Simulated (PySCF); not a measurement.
Here is a job for PySCF.
```python
from pyscf import gto, scf, dft

mol = gto.Mole()
mol.atom = '''
    Se    0.00000000    0.00000000    0.00000000
'''
mol.basis = 'cc-pvtz'
mol.spin = 2
mol.verbose = 4
mol.build()

mf = dft.UKS(mol)
mf.xc = 'b3lyp'
mf = mf.density_fit(auxbasis='def2-universal-jkfit')
mf.kernel()
```

Question: What does this run give for the dipole moment, HOMO energy, total energy, <S^2>, number of basis functions?

Answer: 
```
Item                              Result
-------------------------  -------------
dipole moment                     0.00 D
HOMO energy                     -6.69 eV
total energy               -2401.5702 Eh
<S^2>                              2.003
number of basis functions             43
```

These values belong to the state on which the SCF converged, which isn't shown to be the lowest.
